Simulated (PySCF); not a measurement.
Exact mass, isotope pattern and composition

Species: `C(C)[BH2-][AsH3+]`.

Calculated for natural abundance.

Q: Molar mass and exact mass?

A: For C2H10AsB, with standard atomic weights, 2 × 12.011 + 1 × 10.810 + 1 × 74.922 + 10 × 1.008 = 119.834 g/mol. From the most abundant isotopes (12C, 11B, 75As, 1H), 2 × 12.000000 + 1 × 11.009305 + 1 × 74.921597 + 10 × 1.007825 = 120.0092 u.

Q: Work out the cluster of the molecular ion M+•, one line a nominal mass.

A: 
```tsv
nominal mass	m/z (centroid)	relative intensity
119	119.0122	24.7
120	120.0086	100.0
121	121.0121	2.3
```

Lines under 0.1 % of the tallest are left out. One electron mass, 0.00055 u, is taken off. Abundances used (%; other tables differ somewhat): 12C 98.93, 13C 1.07; 10B 19.9, 11B 80.1; 1H 99.9885, 2H 0.0115.

Q: Protons, neutrons, electrons, and exact less nominal mass of the monoisotopic species?

A: 60 protons, 60 neutrons and 60 electrons; 120.0092 − 120 = +0.0092 u.

Q: Which m/z would the protonated, sodiated and deprotonated molecule have?

A: [M+H]+ 121.0164, [M+Na]+ 142.9984, [M−H]− 119.0019, for the monoisotopic species (arithmetic only; whether such ions form is another matter).

Q: What resolving power m/Δm just matches the spacing of the species with one 13C and with one 2H?

A: They lie 0.00292 u apart at mass 121.01, so m/Δm is about 41000.

Q: What share of all molecules is the monoisotopic species?

A: 0.9893^2 × 0.801 × 1 × 0.999885^10 = 78.30 %.

The PBE0-D3(BJ)/def2-SVP geometry optimisation behind this (14 atoms in its input) took 63 s (wall time) on one thread of Arm Neoverse V1, with a peak memory of 0.52 GiB. The host was shared with other jobs, which can slow a run.
